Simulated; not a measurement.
One change: `C#CC#CC` becomes `C#CC#[C][AlH2]`.

PBE0-D4/def2-TZVP geometries, multiplicity 1.

```tsv
property	`C#CC#CC`
HOMO–LUMO gap (B3LYP/def2-TZVPP) / eV	6.30
HOMO energy (PBE0/def2-TZVPP) / eV	-7.16
ideal-gas entropy at 298 K and 1 bar (rigid rotor, harmonic PBE0-D4/def2-TZVP) / J/(mol·K)	293
HOMO–LUMO gap (PBE0/def2-TZVPP) / eV	6.72
zero-point energy (PBE0-D4/def2-TZVP) / kJ/mol	173.4
LUMO energy (B3LYP/def2-TZVPP) / eV	-0.64
```

Problem. Give the same properties after the change, and the shifts. (An estimate is asked.)

Solution. The program gave:
```tsv
property	`C#CC#[C][AlH2]`	shift
HOMO–LUMO gap (B3LYP/def2-TZVPP) / eV	4.86	-1.44
HOMO energy (PBE0/def2-TZVPP) / eV	-7.51	-0.35
ideal-gas entropy at 298 K and 1 bar (rigid rotor, harmonic PBE0-D4/def2-TZVP) / J/(mol·K)	320	27
HOMO–LUMO gap (PBE0/def2-TZVPP) / eV	5.28	-1.44
zero-point energy (PBE0-D4/def2-TZVP) / kJ/mol	110.1	-63.3
LUMO energy (B3LYP/def2-TZVPP) / eV	-2.42	-1.78
```

With PBE0 the HOMO falls by 0.35 eV and the LUMO falls by 1.79 eV, so the gap narrows by about 1.44 eV. PBE moves the HOMO by -0.38 eV and ωB97M-V by -0.31 eV. The zero-point energy changes by -63.3 kJ/mol with -3 modes.

B3LYP here is the variant with VWN-RPA as its local correlation; programs differ in this.

Positive LUMOs are unbound, so they and the gaps depend on the basis.

Wall-clock times of runs on species here (8 to 9 atoms): PBE0-D4/def2-TZVPP single point (2 runs), 2.8 to 4.7 s each; B97M-V/def2-TZVPP single point (2 runs), 7 to 18 s each; PBE0-D4/def2-TZVP relaxation (2 runs), 21 to 31 s each; PBE0-D4/def2-TZVP vibrational analysis (2 runs), 1.9 to 3.7 min each. They ran on 2 threads of Arm Neoverse N1 or Intel Xeon Platinum 8375C. The hosts were shared, and the program was a development build.
